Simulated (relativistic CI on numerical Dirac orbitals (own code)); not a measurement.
Radial Dirac CI calculation of Pu89+.

Command:

```sh
python run_levels.py task.json out
```

Input:

```
atom Pu  Z=94  charge=89  electrons=5
nucleus A=244  rms_radius_fm=5.8948
hamiltonian dirac-coulomb  breit=on  qed=on  c_scale=1
orbitals kli  potential=per-configuration
slater_scale 1
correlation none
mixing on
grid step=0.0125 r_max=2
scf mixing=0.4 start=green max_iterations=6 tolerance=2e-08 node_fill=0.05
configurations
  [He] 2s2 2p
  [He] 2s 2p2
  [He] 2p3
  [He] 2s2 3s
  [He] 2s2 3p
end
```

Output:

```
SCF 1: [He] 2s2 2p
 iter      energy (Ha)   residual   last orbital (Ha)
    1    -13786.185522   2.33e+00  -1130.97240
    2    -13788.001515   1.40e+00  -1102.54724
    3    -13789.036135   1.18e-02  -1060.75341
    4    -13789.035666   2.06e-04  -1060.83899
    5    -13789.035657   2.78e-05  -1060.83232
    6    -13789.035659   9.09e-08  -1060.83233
error: SCF of 1s2 2s2 2p did not converge
end: not converged
```

Against the reference input this run has: iteration limit 6. The reference run ends at -13857.667182 Ha with Breit and QED terms. The changed setting is bad on purpose; its numbers may not be properties of the ion.
